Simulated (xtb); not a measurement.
Here is a job for xtb.
```
$ xtb mol.xyz --gfn 2 --opt vtight --json

# file mol.xyz
7

O     -1.21757349    -0.95972654    -0.01588556
B     -0.09703798    -0.22240387    -0.04321127
O     -0.23572907     1.18361189     0.14842297
O      1.07285227    -0.91667586    -0.10271562
H     -1.99479503    -0.39324824     0.00153900
H      0.58121506     1.66443310     0.13187423
H      1.85288452    -0.36693811    -0.12827535
```

**Question.** What is the computed dipole moment (GFN2-xTB (xtb))?

**Answer.** 3.25 D. This is boric acid in a higher conformer, with one O–H group turned against the other two, and the optimisation stays in it. The lowest conformer, with threefold symmetry (C3h), has no dipole.

**Question.** What total energy at the end of the optimisation does GFN2-xTB give?

**Answer.** -15.082631 Ha

**Question.** Estimate the HOMO-LUMO gap that GFN2-xTB returns for this input.

**Answer.** 9.10 eV
